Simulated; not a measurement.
Gas-phase electronic energies from the program, PBE0-D4/def2-TZVP geometries. CBS: MP2 limit from def2 TZ/QZ plus the TZ coupled-cluster correction, frozen cores. This one scheme is used for every species. Functionals use def2-TZVPP. B3LYP here is the variant with VWN-RPA as its local correlation; programs differ in this. HSE06 is defined as in plane-wave codes. One conformer a species, not always the lowest.

Consider the formal exchange of groups at the Al–N bond: `[NH2][Al]([NH2])[NH2]` + `CC` → `C[CH2][Al]([NH2])[NH2]` + NH₃.

**Question.** Is it downhill or uphill in electronic energy at CCSD(T)/CBS, and by how much? (An estimate is asked.)

**Answer.** Computed: Uphill: ΔE = +0.97 eV.

**Question.** What do these levels give: LDA (SPW92), PBE0-D4, HSE06-D4, ωB97M-V, PBE, BLYP, PBE0, B3LYP, CAM-B3LYP, MP2/def2-TZVPP, MP2/def2-QZVPP, HF/CBS(def2)? (Estimate.)

**Answer.** The program gave: LDA (SPW92) 0.90, PBE0-D4 0.91, HSE06-D4 0.91, ωB97M-V 0.95, PBE 0.90, BLYP 0.99, PBE0 0.94, B3LYP 1.02, CAM-B3LYP 1.04, MP2/def2-TZVPP 0.98, MP2/def2-QZVPP 0.99, HF/CBS(def2) 1.15 eV.

Largest T1 diagnostic among the species: 0.010.

Leaving LDA and LC-ωPBE aside and taking each functional with its dispersion term where it has one, the values, not all of them listed here, spread over 0.16 eV, from PBE-D4 to BHLYP-D4. From PBE to PBE0 (25 % exact exchange), in def2-TZVPP and without D4, ΔE moves by +0.04 eV. In def2-TZVPP, CCSD(T) changes the Hartree–Fock value by −0.18 eV (the triples alone add −0.03 eV) and MP2 changes it by −0.16 eV.

Wall-clock times of runs on species here (4 to 14 atoms): PBE0-D4/def2-TZVPP single point (4 runs), 0.46 to 2.7 s each on 2 to 4 threads; HSE06-D4/def2-TZVPP single point, 2.9 s on 4 threads; PBE0-D4/def2-TZVP relaxation (4 runs), 2.4 to 29 s each on 2 to 4 threads; CCSD(T)/def2-QZVPP single point (2 runs), 10 s to 4.8 min each on 2 threads. They ran on AMD EPYC 7R13 or Arm Neoverse V1 (where recorded). Some hosts were shared with other jobs. The program was a development build.
